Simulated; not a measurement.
C₂H₆IIn⁺, that is InMe2I with one electron fewer. Total charge 1; doublet. Geometry PBE0-D4/def2-SVP, that of the neutral singlet; atoms count from 1.

| atom | x (Å) | y (Å) | z (Å) |
| --- | --- | --- | --- |
| In1 | 0.413 | 0.174 | 0.153 |
| C2 | -1.246 | 1.465 | 0.615 |
| H3 | -1.937 | 0.955 | 1.303 |
| H4 | -1.796 | 1.721 | -0.303 |
| H5 | -0.871 | 2.382 | 1.088 |
| C6 | 0.636 | -1.722 | -0.841 |
| H7 | 1.685 | -2.041 | -0.783 |
| H8 | 0.341 | -1.627 | -1.897 |
| H9 | -0.007 | -2.479 | -0.368 |
| I10 | 2.784 | 1.171 | 1.035 |

In the def2 sets I, In take a core potential; there is no spin–orbit coupling.

Q: Estimate the Mulliken populations from the PBE0/def2-TZVP orbitals of the program.

A: 
| atom | charge (e) | spin (α − β) |
| --- | --- | --- |
| In1 | 0.74 | -0.04 |
| C2 | -0.54 | 0.17 |
| H3 | 0.20 | 0.00 |
| H4 | 0.20 | 0.00 |
| H5 | 0.19 | 0.00 |
| C6 | -0.54 | 0.17 |
| H7 | 0.19 | 0.00 |
| H8 | 0.20 | 0.00 |
| H9 | 0.20 | 0.00 |
| I10 | 0.17 | 0.71 |
Mulliken values depend strongly on the basis.

Q: Where does the spin sit?

A: Summed by element: In -0.04, C 0.33, H 0.00, I 0.71, of 1 unpaired in all. Largest on single atoms: I10 0.71, C6 0.17, C2 0.17.

Q: And the Mayer bond orders between heavy atoms (over 0.3)?

A: In1–C2 0.89 (2.15 Å); In1–C6 0.89 (2.15 Å); In1–I10 0.86 (2.72 Å).
